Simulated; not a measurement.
The structure below was handed to an optimiser as a first guess. [MoH3F2]+, start shape: square pyramidal, F at the apex, trans F/H, H/H.

```xyz
6

Mo    -0.0422     0.0000    -0.0858
F     -0.0422     0.0000     2.0147
F      2.0125     0.0000    -0.5226
H     -0.0422     1.8015    -0.4688
H     -1.8437     0.0000    -0.4688
H     -0.0422    -1.8015    -0.4688
```
Charge +1, spin multiplicity 1.

Task: Where does a relaxation with PBE/def2-TZVP with def2 ECPs, restricted take it?

Result: After 9 energy evaluations the energy has fallen by 122.3 kcal/mol and the intended bonds are there, in a shape that is five-coordinate with largest angles of 139° and 112°. The end point (C2v): minimum.

Final distances Mo1–F2 1.773 Å, Mo1–F3 1.773 Å, Mo1–H4 1.660 Å, Mo1–H5 1.658 Å, Mo1–H6 1.660 Å; angles at Mo1 56, 56, 101, 101, 101, 101, 111, 111, 112, 139°.

Bonds are judged by distance (1.2 times the sum of covalent radii, 1.32 for bridging hydrogen, 1.5 where pieces are held stiffly; atoms across a flat four-ring of two O, N, S or halogen bridges, and doubly bridged s-block atoms, are not joined).
